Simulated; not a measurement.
Al(SMe2)H3 (C₂H₉AlS). The state is a triplet with charge 0. Geometry r2SCAN-D4/def2-SVP, that of the neutral singlet; atoms count from 1.

Cartesian coordinates in Å:
```
Al 1.129 -1.698 0.063
S 0.311 0.523 0.765
C -1.474 0.209 0.815
C 0.449 1.428 -0.801
H -1.786 -0.342 -0.084
H -2.015 1.162 0.905
H -1.662 -0.406 1.706
H 0.047 0.820 -1.625
H -0.080 2.388 -0.721
H 1.520 1.610 -0.968
H 0.754 -2.532 1.378
H 2.659 -1.322 -0.228
H 0.149 -1.839 -1.206
```

At PBE0-D4/def2-TZVP a singlet of charge 0 lies 5.79 eV below the triplet at the same geometry.

Q: Estimate the Mulliken populations from the PBE0/def2-TZVP orbitals of the program.

A: 
```json
{"atom": "Al1", "charge (e)": "0.15", "spin (α − β)": "0.07"}
{"atom": "S2", "charge (e)": "-0.04", "spin (α − β)": "1.50"}
{"atom": "C3", "charge (e)": "-0.27", "spin (α − β)": "0.00"}
{"atom": "C4", "charge (e)": "-0.27", "spin (α − β)": "0.00"}
{"atom": "H5", "charge (e)": "0.14", "spin (α − β)": "0.09"}
{"atom": "H6", "charge (e)": "0.12", "spin (α − β)": "0.06"}
{"atom": "H7", "charge (e)": "0.14", "spin (α − β)": "0.03"}
{"atom": "H8", "charge (e)": "0.14", "spin (α − β)": "0.09"}
{"atom": "H9", "charge (e)": "0.12", "spin (α − β)": "0.06"}
{"atom": "H10", "charge (e)": "0.14", "spin (α − β)": "0.03"}
{"atom": "H11", "charge (e)": "-0.12", "spin (α − β)": "0.01"}
{"atom": "H12", "charge (e)": "-0.12", "spin (α − β)": "0.01"}
{"atom": "H13", "charge (e)": "-0.12", "spin (α − β)": "0.05"}
```
Mulliken values depend strongly on the basis.

Q: Where does the spin sit?

A: Summed by element: Al 0.07, S 1.50, C 0.00, H 0.43, of 2 unpaired in all. Largest on single atoms: S2 1.50, H5 0.09, H8 0.09.

Q: And the Mayer bond orders between heavy atoms (over 0.3)?

A: Al1–S2 0.53 (2.47 Å); S2–C3 0.59 (1.81 Å); S2–C4 0.59 (1.81 Å).
